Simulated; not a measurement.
Reaction (homolysis of the F–In bond): `C[O][In]([OH])[F]` → F• + `C[O][In][OH]`•

Isolated molecules relaxed with PBE0-D4/def2-TZVP; ΔE leaves out vibrations. CCSD(T)/CBS is the MP2 limit (def2-TZVPP, def2-QZVPP) plus CCSD(T) − MP2 in def2-TZVPP, frozen cores. This one scheme is used for every species, atoms too. DFT in def2-TZVPP. B3LYP here is the variant with VWN-RPA as its local correlation; programs differ in this. HSE06 is defined as in plane-wave codes. No spin–orbit coupling; open shells (•) take unrestricted orbitals. Spin–orbit coupling would lower the free atoms: a little for F. def2 core potentials past Kr. Bonds to In are less sure, by a few kJ/mol each and by 10 to 20 or more in all where they break to atoms, as the def2 sets lack core-valence functions. One conformer a species, not always the lowest.

(1) What is ΔE at CCSD(T)/CBS? (Estimate.)

(2) What do these levels give: LDA (SPW92), B3LYP-D4, HSE06-D4, BLYP, r2SCAN0, MP2/def2-TZVPP? (Best estimate.)

Largest T1 diagnostic among the species: 0.022.

Answers

(1) Computed: +111.8 kcal/mol.

(2) The program gave: LDA (SPW92) 124.5, B3LYP-D4 102.3, HSE06-D4 103.2, BLYP 102.4, r2SCAN0 99.9, MP2/def2-TZVPP 113.8 kcal/mol.

From PBE to PBE0 (25 % exact exchange), in def2-TZVPP and without D4, ΔE moves by −3.9 kcal/mol: exact exchange takes away binding that semilocal exchange gives to molecules. In def2-TZVPP, CCSD(T) changes the Hartree–Fock value by +35.5 kcal/mol (the triples alone add +2.5 kcal/mol) and MP2 changes it by +43.1 kcal/mol; breaking electron pairs costs correlation energy, which Hartree–Fock lacks.

Wall times of runs on species here (8 to 9 atoms): PBE0-D4/def2-TZVPP single point (2 runs), 2.9 to 4 s each; B3LYP-D4/def2-TZVPP single point (2 runs), 4.4 to 4.9 s each; MP2/def2-QZVPP single point (2 runs), 18 to 41 s each; PBE0-D4/def2-TZVP relaxation (2 runs), 34 to 90 s each; PBE0-D4/def2-TZVP vibrational analysis (2 runs), 1.9 to 2.3 min each; CCSD(T)/def2-TZVPP single point (2 runs), 4.3 to 7.3 min each. They ran on 4 threads of Arm Neoverse V1. The hosts were shared, and the program was a development build.
